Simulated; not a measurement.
Species: the germanium ion Ge11+. Configuration: [Ar] 3d3. Calculated with a radial shooting solver on a logarithmic mesh with Libxc functionals: scalar-relativistic Kohn-Sham, SOGGA, spin-polarised, spherical densities, point nucleus; open shells are filled with parallel spins first.

Local quantities along the radius. ELF = 1/(1 + alpha^2) is the electron localisation function; alpha = (tau - tau_W)/tau_unif compares the Pauli kinetic energy density with that of the uniform gas (summed over spins). tau is taken from the large components.

```
   r/bohr * ELF (the largest magnitude, 1, reaches the edge; | marks zero)
   0.0022 |                                                      *
 0.002461 |                                                      *
 0.002775 |                                                      *
 0.003104 |                                                      *
 0.003472 |                                                      *
 0.003883 |                                                      *
 0.004343 |                                                      *
 0.004858 |                                                      *
 0.005434 |                                                      *
 0.006078 |                                                      *
 0.006798 |                                                      *
 0.007665 |                                                      *
 0.008573 |                                                      *
 0.009589 |                                                      *
  0.01073 |                                                      *
    0.012 |                                                      *
  0.01342 |                                                      *
  0.01501 |                                                      *
  0.01679 |                                                      *
  0.01878 |                                                      *
  0.02117 |                                                      *
  0.02368 |                                                     *
  0.02649 |                                                     *
  0.02963 |                                                    *
  0.03314 |                                                   *
  0.03706 |                                                *
  0.04146 |                                           *
  0.04637 |                                     *
  0.05186 |                             *
  0.05848 |                     *
  0.06541 |                 *
  0.07316 |               *
  0.08183 |                 *
  0.09153 |                     *
   0.1024 |                           *
   0.1145 |                                  *
   0.1281 |                                       *
   0.1433 |                                           *
   0.1615 |                                            *
   0.1807 |                                           *
   0.2021 |                                       *
    0.226 |                               *
   0.2528 |                    *
   0.2828 |            *
   0.3163 |         *
   0.3538 |             *
   0.3957 |                       *
   0.4461 |                                   *
    0.499 |                                         *
   0.5582 |                                            *
   0.6243 |                                             *
   0.6983 |                                           *
    0.781 |                                        *
   0.8736 |                                 *
   0.9771 |                        *
    1.093 |            *
    1.232 |    *
    1.378 |*
    1.542 *
    1.724 *
    1.929 *
```

On this mesh the ELF has minima near r = 0.073, 0.32 bohr, which separate the shells, and maxima near 0.16 (0.82), 0.62 (0.83).

The calculation behind this needed 0.15 s of wall time on one thread (processor not recorded).
